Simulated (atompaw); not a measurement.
Scattering properties, PAW (atompaw) potential for As

```
Element                 : arsenic (As)
Generator               : atompaw 4.2.0.5
Type                    : PAW
Functional              : LDA (PW92)
Relativity              : scalar-relativistic
Frozen core             : [Ar]
Valence charge          : 15
Reference configuration : 3d10 4s2 4p3
Partial waves           : 4s (bound): rc 1.40 bohr; 4s channel at 0.05 Ry: rc 1.40 bohr; 4p (bound): rc 2.25 bohr; 4p channel at 0.1 Ry: rc 2.25 bohr; 3d (bound): rc 0.80 bohr; 3d channel at -1.3 Ry: rc 0.80 bohr
Local potential         : ultrasoft scheme with l = 3 at 0 Ry, radius 1.50 bohr
Core correction         : smooth core density matched at 1.64 bohr
Augmentation charge     : sinc compensation charge, radius 1.95 bohr; PAW radius 2.25 bohr; waves and projectors: custom polynom vanderbiltortho
```

The phase is arctan(r·u′/u) with u = r·R(r), unwrapped; energies in Ry, scanned from -5 to 5 Ry. A pole is an energy at which the radial function vanishes at the test radius. The pseudo phase is shifted by a multiple of π to meet the all-electron one at the reference energy, and phase errors are pseudo minus all-electron; the curves can meet again beyond the range given. Levels narrower than the energy grid can be missing from the lists of poles.

| channel | radius (bohr) | reference energy (Ry) | poles, all-electron | poles, pseudo | unbroken range about the reference energy with phases within 0.05 rad | phase error 1 Ry above the reference energy (rad) |
| --- | --- | --- | --- | --- | --- | --- |
| s | 2.25 | -1.08 | 0.34 | 0.34 | the whole range | +0.000 |
| p | 2.25 | -0.39 | 1.71 | 1.71 | the whole range | +0.000 |
| d | 2.25 | -3.01 | -2.97, 4.10 | -2.97, 4.18 | the whole range | +0.000 |

Note: ghost state, extra bound levels that the all-electron valence spectrum of the same l lacks: s at -68.8 eV. A true bound ghost makes a file unfit for plane-wave use.

Phases in the s channel:

```tsv
E (Ry)	all-electron	pseudo
-5.00	1.331	1.337
-4.76	1.321	1.323
-4.52	1.311	1.311
-4.28	1.298	1.299
-4.04	1.284	1.285
-3.80	1.268	1.268
-3.56	1.248	1.248
-3.32	1.224	1.224
-3.08	1.193	1.193
-2.84	1.154	1.154
-2.60	1.101	1.101
-2.36	1.024	1.024
-2.12	0.907	0.907
-1.88	0.710	0.710
-1.64	0.352	0.352
-1.40	-0.226	-0.226
-1.16	-0.774	-0.774
-0.92	-1.100	-1.100
-0.68	-1.281	-1.281
-0.44	-1.391	-1.391
-0.20	-1.465	-1.465
0.04	-1.519	-1.519
0.28	-1.561	-1.561
0.52	-1.595	-1.595
0.76	-1.625	-1.625
1.00	-1.651	-1.651
1.24	-1.676	-1.676
1.48	-1.699	-1.699
1.72	-1.723	-1.723
1.96	-1.747	-1.747
2.20	-1.773	-1.773
2.44	-1.802	-1.801
2.68	-1.834	-1.833
2.92	-1.871	-1.871
3.16	-1.917	-1.915
3.40	-1.973	-1.971
3.64	-2.046	-2.043
3.88	-2.146	-2.141
4.12	-2.287	-2.279
4.36	-2.496	-2.483
4.60	-2.802	-2.780
4.84	-3.197	-3.168
```

Run time: the atompaw run behind this took 7 s of wall time on one thread (processor not recorded).
